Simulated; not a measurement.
The numbers below are computed, except where a source is named.
The einsteinium ion Es3+, 96 electrons, occupied as [Rn] 5f(5/2: 6, 7/2: 3) 7s1 (not the ground configuration). Level of theory: Dirac Kohn-Sham, BLYP, spin-unpolarised, spherical densities, finite nucleus; Fermi nuclear charge, rms radius 5.85 fm (estimated from 0.836 A^(1/3) + 0.57 fm) (a radial shooting solver on a logarithmic mesh with Libxc functionals).

Unscreened Slater integrals over Kohn-Sham orbitals (eV). Large and small components are both included.

\begin{tabular}{lr}
integral & value \\ \hline
F0(7s1/2,7s1/2) & 8.4605 \\
F0(7s1/2,5f7/2) & 10.600 \\
G3(7s1/2,5f7/2) & 0.67328 \\
F0(7s1/2,5f5/2) & 10.628 \\
G3(7s1/2,5f5/2) & 0.64437 \\
F0(7s1/2,6p3/2) & 10.067 \\
G1(7s1/2,6p3/2) & 1.4139 \\
F0(5f7/2,5f7/2) & 22.991 \\
F2(5f7/2,5f7/2) & 11.463 \\
F4(5f7/2,5f7/2) & 7.5025 \\
F6(5f7/2,5f7/2) & 5.5155 \\
F0(5f7/2,5f5/2) & 23.280 \\
F2(5f7/2,5f5/2) & 11.611 \\
F4(5f7/2,5f5/2) & 7.6031 \\
G2(5f7/2,5f5/2) & 11.592 \\
G4(5f7/2,5f5/2) & 7.5929 \\
G6(5f7/2,5f5/2) & 5.5840 \\
F0(5f7/2,6p3/2) & 17.470 \\
F2(5f7/2,6p3/2) & 7.4553 \\
G2(5f7/2,6p3/2) & 4.4938 \\
G4(5f7/2,6p3/2) & 3.3849 \\
F0(5f5/2,5f5/2) & 23.581 \\
F2(5f5/2,5f5/2) & 11.774 \\
F4(5f5/2,5f5/2) & 7.7157 \\
F0(5f5/2,6p3/2) & 17.579 \\
F2(5f5/2,6p3/2) & 7.3733 \\
G2(5f5/2,6p3/2) & 4.2870 \\
G4(5f5/2,6p3/2) & 3.2535 \\
F0(6p3/2,6p3/2) & 15.222 \\
F2(6p3/2,6p3/2) & 8.3535 \\
\end{tabular}

The run behind this took 0.19 s (wall time) on one thread (processor not recorded).
